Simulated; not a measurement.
The numbers below are computed, except where a source is named.
Task: Ds CVII, configuration [He] 2s2. Level of theory: Dirac Kohn-Sham, PBE, spin-unpolarised, spherical densities, finite nucleus; Fermi nuclear charge, rms radius 6.05 fm (estimated from 0.836 A^(1/3) + 0.57 fm) (a radial shooting solver on a logarithmic mesh with Libxc functionals). Some entries of the table are withheld. Estimate them.

| orbital | occ. | eigenvalue (Ry) | <r> (bohr) | r(max) (bohr) |
|---|---|---|---|---|
| 1s1/2 | 2 | -14664.70 | 0.01013 | 0.005531 |
| 2s1/2 | 2 | (1) | 0.04041 | 0.03515 |
| 2p1/2 | 0 | -3769.274 | 0.03125 | 0.02295 |
| 2p3/2 | 0 | -2983.777 | 0.04341 | 0.03408 |
| 3s1/2 | 0 | -1573.106 | 0.09928 | 0.09554 |
| 3d3/2 | 0 | -1329.359 | (2) | 0.07643 |
| 3d5/2 | 0 | -1280.862 | (3) | 0.08127 |

Result: 
(1) 2s1/2 eigenvalue (Ry): -3790.028
(2) 3d3/2 <r> (bohr): 0.09001
(3) 3d5/2 <r> (bohr): 0.09532

Time and hardware: the run behind this took 0.05 s (wall time) on one thread (processor not recorded).
